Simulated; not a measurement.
**Which method gave which barrier?**

Saddle point of CH₇FSi₂, singlet (CH₇FSi₂ ([CH3][SiH2][SiH2][F]) → CH₅FSi ([CH3][SiH2][F]) + SiH₂; bonds formed: Si1–F3; bonds broken: Si1–Si2, Si2–F3), PBE0-D4/def2-TZVP structure:

```
atom    x (Å)    y (Å)    z (Å)
 Si1  -0.5821  -0.6707  -0.1870
 Si2   1.0873   0.8690  -1.2888
  F3   1.1043  -0.9423  -0.8536
  H4   2.3944   1.2705  -0.6660
  H5   1.4770   0.7638  -2.7349
  H6  -0.6198  -2.1310   0.1216
  H7  -1.6444  -0.4591  -1.2005
  C8  -0.7797   0.2022   1.4467
  H9   0.1683   0.1977   1.9915
 H10  -1.0933   1.2375   1.3152
 H11  -1.5120  -0.3376   2.0557
```

Basis: def2-TZVPP, with def2-QZVPP for the basis limit; cores frozen in the correlated methods. Extrapolation: Hartree–Fock as exp(−7.88 √X), correlation as X^−2.97. Four methods, as single points on the PBE0-D4 structures, gave these electronic barriers from the start structure: 46.13, 52.01, 53.59, 62.68 kcal/mol.

**Question.** The methods were, in alphabetical order, HF, MP2, PBE0-D4, SPW92. Which gave which? (Judge from chemistry; the calculation decides.)

**Answer.** Computed: SPW92 46.13; PBE0-D4 52.01; MP2 53.59; HF 62.68 kcal/mol. For comparison, CCSD(T) at an estimated basis limit (MP2 extrapolated from triple and quadruple zeta, plus CCSD(T) − MP2 in triple zeta) gives 52.91 kcal/mol.

The T1 diagnostic stays at or below 0.013.

Losses and insertions of silylenes and their heavier kin drive the gas-phase chemistry of silicon and germanium vapour deposition.

Labels in which every atom is bracketed show which atoms are joined, not bond orders.

For scale, one of the runs: CCSD(T)/def2-TZVPP, 244 basis functions, launched by `dft run in.yaml --threads 4 --pin off --events-out ev --progress --plain --max-ram 9574MiB`. Time: 82 s of wall clock on 4 CPU threads of an Arm Neoverse V2; the host was shared. Peak host memory: 4.6 GiB.
